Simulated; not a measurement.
An input meant for the cluster Si12⁻ (charge -1, doublet).

```yaml
crystal:
  periodic: [false, false, false]
  atoms:
    - {symbol: Si, position_ang: [0.918201, -0.209351, 3.303016]}
    - {symbol: Si, position_ang: [1.535485, 2.076336, -1.171760]}
    - {symbol: Si, position_ang: [-0.330137, 3.018585, 0.445629]}
    - {symbol: Si, position_ang: [1.600903, -2.592264, -0.526128]}
    - {symbol: Si, position_ang: [0.281352, 1.159101, 1.693396]}
    - {symbol: Si, position_ang: [0.527289, -1.247713, 1.285931]}
    - {symbol: Si, position_ang: [-1.258208, -0.582760, -0.295406]}
    - {symbol: Si, position_ang: [-2.414625, 1.485095, -0.102690]}
    - {symbol: Si, position_ang: [-0.849826, -2.976885, 0.143834]}
    - {symbol: Si, position_ang: [1.052267, -0.233254, -0.916247]}
    - {symbol: Si, position_ang: [-0.773883, 2.029115, -1.732452]}
    - {symbol: Si, position_ang: [-0.288829, -1.925996, -2.127123]}
basis:
  gaussian: {orbitals: def2-TZVPD}
total_charge: -1
magnetization: {spin_polarized: true, initial_magnetization: 1}
hamiltonian: {xc: {name: BHLYP}, dispersion: d3bj}
outputs: {forces: true}
```

```sh
$ dft run in.yaml --threads 4 --pin off --events-out ev --progress --plain --max-ram 6963MiB
```

Shortened log:

```
Error: YAML parse error: error: line 21 column 1: unknown field `outputs`, expected one of crystal, accuracy, basis, kpoints, hamiltonian, magnetization, projection, total_charge, correlation, batch, efield, external_charges, scf, relax, neb, saddle, md, ramp, phonons, dielectric, real_time, elastic, magnetic_configurations, gw, evaluate, workflow, output, checkpoint, execution
19 | magnetization: {spin_polarized: true, initial_magnetization: 1}
20 | hamiltonian: {xc: {name: BHLYP}, dispersion: d3bj}
21 | outputs: {forces: true}
```

In this input the input holds a key that doesn't belong there. The input was rejected before any iteration.

Timing: the run behind this (12 atoms in its input) lasted 0.05 s of wall time on 4 threads of Intel Xeon at 2.5 GHz. The host was shared, so the time is rough. The program was a development build.
